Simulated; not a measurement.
Born–Oppenheimer molecular dynamics of BClF2H2S (7 atoms, charge 0, multiplicity 1). It starts at the highest image of a converged band. Of that band: Neighbouring images differ by up to 1.4 eV, so the band resolves the path poorly. A vibrational analysis at the climbing image gives one clearly imaginary mode, 1607i cm⁻¹: a first-order saddle point.

All numbers below come from RHF/def2-SVP.

```
ensemble                      : NVE (velocity Verlet)
time step                     : 0.5 fs
steps asked                   : 200
starting velocities drawn for : 100 K
seed                          : 2739
```

First frame:

```xyz
7
Properties=species:S:1:pos:R:3
B -0.011 -0.299 -0.052
F -0.236 -0.034 1.469
F 1.170 0.192 -0.371
Cl -1.444 0.229 -0.982
S 0.105 -2.273 0.340
H -1.179 -2.586 0.148
H -0.136 -1.172 1.540
```

Question: What does the run give?

Answer: The run went to its last step.

| Item | Value |
| --- | --- |
| steps done | 200 |
| time covered | 100 fs |
| mean temperature over the second half | 2824 K |
| spread of the potential energy over the second half | 21.4 meV per atom |
| mean potential energy of the second half above the start | -251.6 meV per atom |

The conserved energy stayed within 0.61 meV per atom of its start (net change -0.32 meV per atom), so the integration is sound. The kinetic energy rose, since the run started high on the potential surface and went downhill. It ends in pieces (BClF2 + H2S), so much of that is their flight and rotation, not heat. A run of 0.1 ps of so small a system gives no equilibrium averages. The orbitals stay closed-shell, which can raise the energy where a bond breaks towards radicals; this wasn't checked here.

Question: What happens to the structure?

Answer: Between its relaxed ends the band would form B1–S5, F2–H7 and break B1–F2, S5–H7. These pairs go: B1–S5 2.02 → 4.53 Å, F2–H7 1.14 → 4.12 Å, B1–F2 1.56 → 1.30 Å, S5–H7 1.65 → 1.41 Å. In the last frame they stand as before the step (other bonds may differ from the relaxed reactants and products). It ends as BClF2 + H2S. Pairs count as bonded within 1.25 times the sum of covalent radii (0.12 Å more for H–H). This is one draw of velocities; another would differ in detail.

Question: How do temperature and energy run in time?

Answer: 
```csv
time (fs),T (K),potential energy less start (eV),conserved less start (meV/atom)
0,100,0.000,0.00
8,67,0.022,0.01
16,910,-0.524,-0.14
24,2021,-1.242,-0.07
32,2376,-1.470,0.08
40,2425,-1.505,-0.25
48,2375,-1.470,-0.02
56,2810,-1.752,-0.03
64,3069,-1.921,-0.36
72,2718,-1.692,0.05
80,2754,-1.714,0.13
88,3191,-2.000,-0.34
96,2525,-1.567,0.06
```

Run time: 5.2 min on 1 thread of Arm Neoverse V1, on a shared host, peak memory 0.16 GiB.
